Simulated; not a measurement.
Q: Coulomb parameter of the 4f shell of the europium ion Eu2+ in the model configuration [Xe] 4f5.5 6p1.5, as a second difference U = [E(n + 0.5) + E(n - 0.5) - 2 E(n)] / (0.5)^2 with all orbitals relaxed. "Bare": the charge of the atom changes with n. "Screened": the 6p shell takes up the change at fixed total charge, which measures U(4f,4f) + U(6p,6p) - 2 U(4f,6p). All-electron calculation, scalar-relativistic Kohn-Sham, BLYP, spin-unpolarised, spherical densities, point nucleus. Program: a radial shooting solver on a logarithmic mesh with Libxc functionals. Estimate both.

A: U(bare) = 18.043 eV, U(screened by 6p) = 9.269 eV, against the Slater integral F0(4f,4f) = 29.606 eV with frozen orbitals.

Timing: 5 timed runs behind this took 0.19 to 0.21 s of wall time each (median 0.2 s), on one thread (processor not recorded).
